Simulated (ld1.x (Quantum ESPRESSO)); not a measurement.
**Mn (Z = 25): PAW pseudisation with PBE, scalar-relativistic reference atom.**

The input file (ld1.x (Quantum ESPRESSO) 7.5):

```
&input
   title='Mn', zed=25., rel=1, dft='PBE', iswitch=3,
   config='[Ar] 3d5 4s1 4p0',
   nld=3, rlderiv=1.90, eminld=-9.0, emaxld=5.0, deld=0.04
 /
 &inputp
   pseudotype=3, lpaw=.true., tm=.true., lloc=-1, rcloc=1.45,
   nlcc=.true., new_core_ps=.true., rcore=0.85,
   which_augfun='PSQ', rmatch_augfun_nc=.true.,
   file_pseudopw='Mn.UPF', file_wfcaegen='ae.wfc', file_wfcncgen='nc.wfc', file_beta='beta', file_chi='chi', file_wfcusgen='us.wfc'
 /
6
3S  1  0   2.00   0.00  1.25  1.65  0.0
4S  2  0   1.00   0.00  1.25  1.65  0.0
3P  2  1   6.00   0.00  1.25  1.50  0.0
4P  3  1   0.00   0.00  1.25  1.50  0.0
3D  3  2   5.00   0.00  1.50  1.75  0.0
3D  3  2   0.00  -0.70  1.50  1.75  0.0
 &test
   configts(1)='3s2 3p6 3d5 4s1 4p0'
 /
```

Command:

```bash
ld1.x < Mn.in > Mn.out
```

Output (shortened: banner, matrices, multipoles, cross overlaps and the repeated all-electron block are left out):

```
Program LD1 v.7.5
     --------------------------- All-electron run ----------------------------

     Mn
     scalar relativistic calculation

     atomic number is 25.00
     dft =PBE   lsd =0 sic =0 latt =0  beta=0.20 tr2=1.0E-14
     Exchange-correlation= PBE
                           (   1   4   3   4   0   0   0)
     mesh =1187 r(mesh) = 100.09544 a.u. xmin = -7.00 dx = 0.01250
     1 Ry =  13.60569312 eV, c = 137.03599908

     n l     nl                  e(Ry)          e(Ha)          e(eV)
     1 0     1S 1( 2.00)      -473.1729      -236.5865     -6437.8457
     2 0     2S 1( 2.00)       -55.2754       -27.6377      -752.0600
     2 1     2P 1( 6.00)       -46.9154       -23.4577      -638.3161
     3 0     3S 1( 2.00)        -6.9164        -3.4582       -94.1030
     3 1     3P 1( 6.00)        -4.6179        -2.3090       -62.8298
     3 2     3D 1( 5.00)        -1.0957        -0.5478       -14.9077
     4 0     4S 1( 1.00)        -0.8730        -0.4365       -11.8775
     4 1     4P 1( 0.00)        -0.5287        -0.2643        -7.1932

     final scf error:  6.6E-15 reached in  30 iterations

     Etot =   -2315.975618 Ry,   -1157.987809 Ha,  -31510.453542 eV

     Ekin =    2341.567003 Ry,    1170.783502 Ha,   31858.642071 eV
     Encl =   -5514.471842 Ry,   -2757.235921 Ha,  -75028.211618 eV
     Eh   =     960.417154 Ry,     480.208577 Ha,   13067.141067 eV
     Exc  =    -103.487933 Ry,     -51.743967 Ha,   -1408.025062 eV

     normalization and overlap integrals

     s(1S/1S) =  1.000000  <r> =   0.0609  <r2> =    0.0050  r(max) =   0.0400
     s(2S/2S) =  1.000000  <r> =   0.2794  <r2> =    0.0922  r(max) =   0.2331
     s(2P/2P) =  1.000000  <r> =   0.2471  <r2> =    0.0751  r(max) =   0.1885
     s(3S/3S) =  1.000000  <r> =   0.8519  <r2> =    0.8379  r(max) =   0.7361
     s(3P/3P) =  1.000000  <r> =   0.9046  <r2> =    0.9652  r(max) =   0.7547
     s(3D/3D) =  1.000000  <r> =   1.1868  <r2> =    1.8607  r(max) =   0.7642
     s(4S/4S) =  1.000000  <r> =   2.8083  <r2> =    9.0199  r(max) =   2.3836
     s(4P/4P) =  1.000000  <r> =   3.5456  <r2> =   14.4751  r(max) =   2.9480

     ------------------------ End of All-electron run ------------------------

     --------------------- Generating PAW atomic setup --------------------

      Generating local potential from pseudized AE potential:
      Matching radius rcloc =   1.4500

      Local pseudo, rcloc= 1.464 Estimated cut-off energy=    11.24 Ry

      Computing core charge for nlcc:

       r > 0.86 : true rho core
      Core charge pseudized with two Bessel functions
      Integrated core pseudo-charge :   0.40
      Wfc-us  3S rcutus= 1.659  Estimated cut-off energy=    20.43 Ry
      Wfc-us  4S rcutus= 1.659  Estimated cut-off energy=    42.31 Ry
      Wfc-us  3P rcutus= 1.501  Estimated cut-off energy=    37.44 Ry
      Wfc-us  4P rcutus= 1.501  Estimated cut-off energy=    70.33 Ry
      Wfc-us  3D rcutus= 1.744  Estimated cut-off energy=    38.32 Ry
      Wfc-us  3D rcutus= 1.744  Estimated cut-off energy=    42.91 Ry

     Required augmentation: PSQ   radius:    1.750000

     Q pseudized with Bessel functions
     Expected ecutrho=     211.1465 due to l1=  1   l2=  2

     Estimated PAW energy = -285.219262 Ryd

     ------------------- End of pseudopotential generation -------------------

     Computing logarithmic derivative in   1.89154
     Computing logarithmic derivative in   1.89154
     Computing the partial wave expansion
     R is outside the sphere for l=    0 j= 0.00
     R is outside the sphere for l=    0 j= 0.00
     R is outside the sphere for l=    1 j= 0.00
     R is outside the sphere for l=    1 j= 0.00
     R is outside the sphere for l=    2 j= 0.00
     R is outside the sphere for l=    2 j= 0.00

     ---------------------- Testing the pseudopotential ----------------------

     Mn
     scalar relativistic calculation

     atomic number is 25.00   valence charge is 15.00
     dft = SLA  PW   PBX  PBC   lsd =0 sic =0 latt =0  beta=0.20 tr2=1.0E-14
     mesh =1187 r(mesh) = 100.09544 xmin = -7.00 dx = 0.01250

     n l     nl             e AE (Ry)        e PS (Ry)    De AE-PS (Ry)
     1 0     3S   1( 2.00)       -6.91644       -6.91642       -0.00002
     2 1     3P   1( 6.00)       -4.61791       -4.61789       -0.00002
     3 2     3D   1( 5.00)       -1.09569       -1.09568       -0.00001
     2 0     4S   1( 1.00)       -0.87298       -0.87298       -0.00000
     3 1     4P   1( 0.00)       -0.52869       -0.52868       -0.00001

     eps = 2.7E-15  iter =  4

     Etot =   -2315.975618 Ry,   -1157.987809 Ha,  -31510.453542 eV
     Etotps =  -285.219262 Ry,    -142.609631 Ha,   -3880.605756 eV

     Ekin =     236.916801 Ry,     118.458401 Ha,    3223.417296 eV
     Encl =    -585.075753 Ry,    -292.537876 Ha,   -7960.361147 eV
     Ehrt =     166.427679 Ry,      83.213840 Ha,    2264.363930 eV
     Ecxc =    -103.487990 Ry,     -51.743995 Ha,   -1408.025835 eV
     (Ecc =      -0.522878 Ry,      -0.261439 Ha,      -7.114121 eV)

     ---------------------- End of pseudopotential test ----------------------
```

The ghost test of this file was not conclusive. Its overlap operator is not positive definite in a basis up to 400 Ry (lowest eigenvalue s -0.05), so the file is unfit for use: the generalised eigenproblem breaks down once the basis is large enough, and its test numbers describe a broken file.

Generation and configuration tests took about 2.9 s on one core of a shared server CPU.
